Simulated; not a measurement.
Q: Fm51+, 49 electrons, occupied as [Kr] 4d10 4f3 (the NIST ground configuration). Method: scalar-relativistic Kohn-Sham, BLYP, spin-polarised, spherical densities, finite nucleus; open shells are filled with parallel spins first (spin-orbit coupling, left out, can overturn this in heavy ions); Fermi nuclear charge, rms radius 5.89 fm (estimated from 0.836 A^(1/3) + 0.57 fm); computed with a radial shooting solver on a logarithmic mesh with Libxc functionals. Some entries of the table are withheld. Estimate them.

| orbital | occ. | eigenvalue (hartree) | r(max) (bohr) | <r> (bohr) |
|---|---|---|---|---|
| 1s down | 1 | -5329.691 | 0.006920 | 0.01200 |
| 1s up | 1 | -5329.691 | 0.006920 | 0.01200 |
| 2s up | 1 | -1102.590 | 0.04225 | 0.05031 |
| 2s down | 1 | -1102.582 | 0.04225 | 0.05031 |
| 2p up | 3 | -904.0736 | 0.03707 | 0.04810 |
| 2p down | 3 | -904.0653 | 0.03707 | 0.04810 |
| 3s up | 1 | -351.1323 | 0.1201 | 0.1295 |
| 3s down | 1 | -350.9152 | 0.1201 | 0.1294 |
| 3p up | 3 | -296.7938 | 0.1249 | 0.1353 |
| 3p down | 3 | -296.5556 | 0.1248 | 0.1353 |
| 3d up | 5 | -256.0910 | 0.1025 | 0.1235 |
| 3d down | 5 | -255.9052 | 0.1024 | 0.1234 |
| 4s up | 1 | -151.0969 | 0.2598 | 0.2666 |
| 4s down | 1 | -150.7927 | 0.2599 | 0.2668 |
| 4p up | 3 | -132.0689 | 0.2785 | 0.2854 |
| 4p down | 3 | -131.7948 | 0.2786 | 0.2856 |
| 4d up | 5 | -116.0857 | 0.2761 | 0.2867 |
| 4d down | 5 | -115.8107 | 0.2762 | 0.2870 |
| 4f up | 3 | -101.7058 | 0.2276 | (1) |
| 4f down | 0 | -101.3677 | 0.2279 | (2) |

A: 
(1) 4f up <r> (bohr): 0.2647
(2) 4f down <r> (bohr): 0.2650

Timing: the run behind this took 0.28 s on one thread (processor not recorded).
